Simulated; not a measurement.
The numbers below are computed, except where a source is named.
Fr+, configuration [Hg] 6p5.75 5f0.25 (fractional occupations, a model configuration). Level of theory: Dirac Kohn-Sham, PBE, spin-unpolarised, spherical densities, finite nucleus; open shells fill j = l - 1/2 first; Fermi nuclear charge, rms radius 5.6951 fm (a radial shooting solver on a logarithmic mesh with Libxc functionals).

X-ray form factor f0, the Fourier transform of the density (f0(0) = 86):

| sin(theta)/lambda (1/angstrom) | f0 (electrons) |
|---|---|
| 0.05 | 84.636 |
| 0.1 | 81.594 |
| 0.15 | 77.485 |
| 0.2 | 73.087 |
| 0.25 | 68.874 |
| 0.3 | 65.008 |
| 0.4 | 58.241 |
| 0.5 | 52.401 |
| 0.6 | 47.298 |
| 0.8 | 39.085 |
| 1 | 32.887 |
| 1.25 | 26.823 |
| 1.5 | 22.138 |
| 2 | 16.396 |

Timing: the calculation behind this took 0.2 s of wall time on one thread (processor not recorded).
